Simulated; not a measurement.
Input (B3LYP-D3(BJ)/def2-TZVP):

Input:
```yaml
crystal:
  periodic: [false, false, false]
  atoms:
    - {symbol: B, position_ang: [-0.84470078, 0.03749203, 0.01861199]}
    - {symbol: Br, position_ang: [0.85878795, 0.03010540, -0.00323873]}
basis:
  gaussian:
    orbitals: def2-TZVP
hamiltonian:
  xc: b3lyp
  dispersion: d3bj
total_charge: 1
magnetization: {spin_polarized: true, initial_magnetization: 1}
relax: {f_tol: 0.002, max_steps: 150}
```

Output:

```
Functional definition: B3LYP
integrals: 0.02 GiB planned
582 factors; their error is unknown
mean field: 0.26 GiB planned
mean field evaluation 1: about -70709.8688 eV, gradient 1.8e1 eV
mean field evaluation 2: about -70709.5265 eV, gradient 2.2e1 eV
mean field evaluation 4: about -70711.5046 eV, gradient 1.8e0 eV
mean field evaluation 8: about -70711.8724 eV, gradient 6.6e-2 eV
mean field evaluation 16: about -70711.8724 eV, gradient 1.9e-5 eV
mean field -70711.87241935 eV, -2598.6133811826 hartree, gradient 1.9e-5 eV, S^2 0.756423; 0 other end points of the search recorded, 0 dependent functions left out
the calculation of the forces begins
reference -70711.87260215 eV, -2598.6133879005 hartree; 20, 19 occupied and 59, 60 virtual orbitals, 582 factors
relax step   1: F+E_penalty+E_count = -70711.93272004 eV  Δ(F+E_penalty+E_count) = +0.000e0 eV  max|allowed force component| = 1.812e0 eV/Å  Δτ_max = 0.0000 Å  (31 SCF iters, accepted)
these checks for a lower state are left out or cut short: starts, cluster_reference, orbital_swaps, neighbouring_geometries, increment
integrals: 0.02 GiB planned
582 factors; their error is unknown
mean field: 0.26 GiB planned
mean field -70711.90936611 eV, -2598.6147389510 hartree, gradient 1.9e-5 eV, S^2 0.756611; 0 other end points of the search recorded, 0 dependent functions left out
the calculation of the forces begins
reference -70711.90954920 eV, -2598.6147456792 hartree; 20, 19 occupied and 59, 60 virtual orbitals, 582 factors
relax step   2: F+E_penalty+E_count = -70711.96964124 eV  Δ(F+E_penalty+E_count) = -3.692e-2 eV  max|allowed force component| = 7.076e-1 eV/Å  Δτ_max = 0.0148 Å  (37 SCF iters, accepted)
these checks for a lower state are left out or cut short: starts, cluster_reference, orbital_swaps, neighbouring_geometries, increment
integrals: 0.02 GiB planned
582 factors; their error is unknown
mean field: 0.26 GiB planned
mean field evaluation 32: about -70711.9169 eV, gradient 1.5e-5 eV
mean field -70711.91685733 eV, -2598.6150142481 hartree, gradient 1.5e-5 eV, S^2 0.756735; 0 other end points of the search recorded, 0 dependent functions left out
the calculation of the forces begins
reference -70711.91704063 eV, -2598.6150209842 hartree; 20, 19 occupied and 59, 60 virtual orbitals, 582 factors
relax step   3: F+E_penalty+E_count = -70711.97711383 eV  Δ(F+E_penalty+E_count) = -7.473e-3 eV  max|allowed force component| = 4.961e-2 eV/Å  Δτ_max = 0.0100 Å  (37 SCF iters, accepted)
these checks for a lower state are left out or cut short: starts, cluster_reference, orbital_swaps, neighbouring_geometries, increment
integrals: 0.02 GiB planned
582 factors; their error is unknown
mean field: 0.26 GiB planned
mean field -70711.91689840 eV, -2598.6150157574 hartree, gradient 1.6e-5 eV, S^2 0.756745; 0 other end points of the search recorded, 0 dependent functions left out
the calculation of the forces begins
reference -70711.91708172 eV, -2598.6150224942 hartree; 20, 19 occupied and 59, 60 virtual orbitals, 582 factors
relax step   4: F+E_penalty+E_count = -70711.97715339 eV  Δ(F+E_penalty+E_count) = -3.957e-5 eV  max|allowed force component| = 9.580e-4 eV/Å  Δτ_max = 0.0008 Å  (38 SCF iters, accepted)
integrals: 0.02 GiB planned
582 factors; their error is unknown
mean field: 0.26 GiB planned
mean field -70711.91689840 eV, -2598.6150157574 hartree, gradient 1.6e-5 eV, S^2 0.756745; 1 other end points of the search recorded, 0 dependent functions left out
the calculation of the forces begins
reference -70711.91708172 eV, -2598.6150224942 hartree; 20, 19 occupied and 59, 60 virtual orbitals, 582 factors
Total energy: -70711.97733671 eV, -2598.6172368244 hartree
Atom 0 at    -0.870313     0.037603     0.018941 Å, force    -0.000958     0.000004     0.000012 eV/Å
Atom 1 at     0.884400     0.029994    -0.003567 Å, force     0.000958    -0.000004    -0.000012 eV/Å
Dipole moment:    -0.665620     0.002886     0.008538 e Å
```
